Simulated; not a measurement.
Reactions of `[SiH3]CCCCl`.

Program: an electronic-structure code. Geometries: PBE0-D4/def2-TZVP. ΔE: electronic, gas phase. CCSD(T)/CBS is the MP2 limit (def2-TZVPP, def2-QZVPP) plus CCSD(T) − MP2 in def2-TZVPP, frozen cores. This one scheme is used for every species. Functionals use def2-TZVPP. B3LYP here is the variant with VWN-RPA as its local correlation; programs differ in this. For As outer-core shells are correlated without core-valence functions, which leaves a few kJ/mol of doubt a bond. Scalar relativity is left out up to krypton. One conformer a species, not always the lowest.

```csv
reaction,CCSD/CBS(def2) (kcal/mol),B3LYP-D4 (kcal/mol),PBE0-D4 (kcal/mol),CCSD(T)/CBS(def2) (kcal/mol)
`[SiH3]CCCCl` + H–F → `FCCC[SiH3]` + HCl,5.6,3.7,5.0,6.3
`[SiH3]CCCCl` + ethanol → `CCOCCCl` + `C[SiH3]`,6.1,4.7,5.9,6.2
`[SiH3]CCCCl` + BH₃ → `BCCCl` + `C[SiH3]`,-13.0,-13.8,-14.3,-12.9
`[SiH3]CCCCl` + H–F → `FCCCCl` + SiH₄,16.9,13.8,16.0,17.6
`[SiH3]CCCCl` + H₂ → `CCC[SiH3]` + HCl,-19.1,-17.8,-18.1,-17.9
`[SiH3]CCCCl` + H₂O → `OCCCCl` + SiH₄,19.0,17.0,18.3,19.4
`[SiH3]CCCCl` + `CC=N` → `C/C=N\[SiH3]` + `CCCCl`,-9.2,-10.7,-9.0,-9.0
`[SiH3]CCCCl` → `CCCCl` + `[SiH2]`,53.1,52.8,56.9,54.3
`[SiH3]CCCCl` + `C1C[AsH]1` → `[SiH3]C1C[AsH]1` + `CCCCl`,-4.0,-3.8,-3.6,-4.2
`[SiH3]CCCCl` + `OCS` → `[SiH3]COCS` + `CCCl`,9.1,6.3,8.1,8.9
```

Largest T1 diagnostic: 0.014, for `[SiH2]`.

Wall times of runs on species here (2 to 15 atoms): CCSD(T)/def2-QZVPP single point (7 runs), 0.15 to 12 s each on 2 threads; PBE0-D4/def2-TZVP vibrational analysis (20 runs), 0.15 s to 3.8 min each on 2 to 4 threads, plus one NVIDIA H100 GPU for one of the runs. They ran on various AMD EPYC, Arm Neoverse and Intel Xeon processors (where recorded). Some hosts and some GPUs were shared, so the times are rough. The program was a development build.
